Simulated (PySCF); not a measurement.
Cl$_{4}$Pd (SMILES [Cl][Pd-2]([Cl])([Cl])[Cl]), charge -2, singlet, geometry from GFN2-xTB (such geometries of metal compounds can be far from the true shape) (core potentials on Pd).

The PySCF input:
```python
from pyscf import gto, scf

mol = gto.Mole()
mol.atom = '''
    Pd   -0.000000   -0.000000   -0.000000
    Cl    2.190135   -0.739660    0.014657
    Cl    0.739588    2.190172    0.012579
    Cl   -2.190135    0.739660   -0.014657
    Cl   -0.739588   -2.190172   -0.012579
'''
mol.basis = 'def2-tzvpd'
mol.ecp = {'Pd': 'def2-tzvpd'}
mol.charge = -2
mol.spin = 0
mol.verbose = 4
mol.build()

mf = scf.RHF(mol)
mf = mf.density_fit(auxbasis='def2-universal-jkfit')
mf.kernel()
```

Task: Estimate the HOMO-LUMO gap that DF-HF/def2-TZVPD (PySCF) returns for this input.

Result: 9.48 eV

Task: Estimate the total energy that DF-HF/def2-TZVPD returns for this input.

Result: -1965.2380 Eh

Task: Give the HOMO energy at the level DF-HF/def2-TZVPD.

Result: -2.16 eV

Task: Predict the nuclear repulsion energy from DF-HF/def2-TZVPD.

Result: 533.4591 Eh

Task: What is the computed Mulliken (on the basis functions themselves) charges in atom order (DF-HF/def2-TZVPD)?

Result: Pd1 0.59, Cl2 -0.65, Cl3 -0.65, Cl4 -0.65, Cl5 -0.65
